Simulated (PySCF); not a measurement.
C$_{2}$H$_{5}$Be, charge +1, triplet, geometry from GFN2-xTB of the parent state (such geometries of metal compounds can be far from the true shape) (a state made from the parent by changing its charge; the spin is typed, not shown lowest).

The PySCF input:
```python
from pyscf import gto, scf, dft

mol = gto.M(
    atom='''
Be    0.859337    1.272339    0.932752
C     0.560763   -0.250559    0.142332
C    -0.843514   -0.222504   -0.472719
H     0.610207   -1.118816    0.809056
H     1.267254   -0.484044   -0.662149
H    -0.937561    0.579632   -1.204972
H    -1.605618   -0.065777    0.290887
H    -1.075126   -1.161975   -0.981506
''',
    basis='cc-pvdz',
    charge=1,
    spin=2,
    verbose=3,
)

mf = dft.UKS(mol)
mf.xc = 'b3lyp'
mf.kernel()
mf.analyze()
```

Question: Predict the nuclear repulsion energy at this geometry.

Answer: 52.5607 Eh

Question: What is the computed number of basis functions (B3LYP/cc-pVDZ)?

Answer: 67

Question: Give the <S^2> at the level B3LYP/cc-pVDZ.

Answer: 2.003

The <S^2> belongs to the state on which the SCF converged, which isn't shown to be the lowest. The nuclear repulsion energy depends only on the geometry, and the number of basis functions only on the atoms and the basis set.
